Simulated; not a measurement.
Db40+, 65 electrons, occupied as [Xe] 4f9 6s2 (not the ground configuration). Method: Dirac Kohn-Sham, LDA (Slater exchange, Perdew-Wang correlation), spin-unpolarised, spherical densities, point nucleus; open shells fill j = l - 1/2 first; computed with a radial shooting solver on a logarithmic mesh with Libxc functionals.

Normalised radial functions P(r) = r R(r) (large component), r in bohr:

r	4d5/2	5p1/2
0.001831	0.0004	0.1180
0.002403	0.0008	0.1479
0.003154	0.0017	0.1864
0.004107	0.0035	0.2339
0.00539	0.0073	0.2949
0.007075	0.0152	0.3684
0.009287	0.0311	0.4507
0.01209	0.0608	0.5288
0.01587	0.1178	0.5852
0.02083	0.2191	0.5796
0.02713	0.3806	0.4671
0.03561	0.6276	0.1995
0.04674	0.9416	-0.2106
0.06086	1.2297	-0.6240
0.07989	1.3276	-0.8072
0.1049	0.9813	-0.4710
0.1365	0.1043	0.3256
0.1792	-1.1105	1.0537
0.2352	-2.0024	0.8595
0.3063	-2.0341	-0.3324
0.4021	-1.3284	-1.5669
0.5278	-0.5379	-1.6887
0.6872	-0.1291	-0.9338
0.902	-0.0145	-0.2562
1.184	-0.0006	-0.0308
1.542	0.0000	-0.0015
2.024	0.0000	0.0000

4d5/2: eigenvalue -2626.9 eV, 1 radial node at r = 0.140 bohr, <r> = 0.284 bohr, 90 % of the charge inside 0.417 bohr. 5p1/2: eigenvalue -1751.3 eV, 3 radial nodes at r = 0.0410, 0.124, 0.288 bohr, <r> = 0.472 bohr, 90 % of the charge inside 0.663 bohr.

Run time: the run behind this needed 0.15 s (wall time) on one thread of Arm Neoverse V1. The host was shared, so the time is rough.
